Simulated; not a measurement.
Input (PBE/def2-TZVP):

Input:
```yaml
crystal:
  periodic: [false, false, false]
  atoms:
    - {symbol: Mg, position_ang: [-0.00000000, -0.00000000, -2.12540836]}
    - {symbol: I, position_ang: [0.00000000, 0.00000000, 0.48122453]}
basis:
  gaussian:
    orbitals: def2-TZVP
hamiltonian:
  xc: {name: PBE}
magnetization: {spin_polarized: true, initial_magnetization: 1}
relax: {f_tol: 0.003, max_steps: 100}
```

End of the output:

```
integrals: 0.02 GiB planned
655 factors; their error is unknown
mean field: 0.21 GiB planned
mean field evaluation 1: about -13541.9787 eV, gradient 1.0e1 eV
mean field evaluation 2: about -13538.3283 eV, gradient 2.4e1 eV
mean field evaluation 4: about -13542.8999 eV, gradient 1.4e0 eV
mean field evaluation 8: about -13542.8979 eV, gradient 9.6e-3 eV
mean field -13542.89787844 eV, -497.6923173268 hartree, gradient 2.1e-5 eV, S^2 0.751004; 0 other end points of the search recorded, 0 dependent functions left out
the calculation of the forces begins
reference -13542.89791130 eV, -497.6923185345 hartree; 19, 18 occupied and 63, 64 virtual orbitals, 655 factors
relax step   1: F+E_penalty+E_count = -13542.89787844 eV  Δ(F+E_penalty+E_count) = +0.000e0 eV  max|allowed force component| = 1.247e-2 eV/Å  Δτ_max = 0.0000 Å  (26 SCF iters, accepted)
these checks for a lower state are left out or cut short: starts, cluster_reference, orbital_swaps, neighbouring_geometries, increment
integrals: 0.02 GiB planned
655 factors; their error is unknown
mean field: 0.21 GiB planned
mean field evaluation 16: about -13542.9072 eV, gradient 6.3e-2 eV
mean field -13542.89789022 eV, -497.6923177598 hartree, gradient 8.3e-5 eV, S^2 0.751006; 0 other end points of the search recorded, 0 dependent functions left out
the calculation of the forces begins
reference -13542.89792309 eV, -497.6923189676 hartree; 19, 18 occupied and 63, 64 virtual orbitals, 655 factors
relax step   2: F+E_penalty+E_count = -13542.89789022 eV  Δ(F+E_penalty+E_count) = -1.178e-5 eV  max|allowed force component| = 4.589e-4 eV/Å  Δτ_max = 0.0009 Å  (20 SCF iters, accepted)
integrals: 0.02 GiB planned
655 factors; their error is unknown
mean field: 0.21 GiB planned
mean field evaluation 32: about -13542.8979 eV, gradient 5.5e-4 eV
mean field -13542.89789022 eV, -497.6923177598 hartree, gradient 8.3e-5 eV, S^2 0.751006; 1 other end points of the search recorded, 0 dependent functions left out
the calculation of the forces begins
reference -13542.89792309 eV, -497.6923189676 hartree; 19, 18 occupied and 63, 64 virtual orbitals, 655 factors
Total energy: -13542.89792309 eV, -497.6923189676 hartree
Atom 0 at    -0.000000     0.000000    -2.126320 Å, force    -0.000000    -0.000000    -0.000459 eV/Å
Atom 1 at     0.000000    -0.000000     0.482137 Å, force     0.000000     0.000000     0.000459 eV/Å
Dipole moment:     0.000000     0.000000    -0.645494 e Å
```
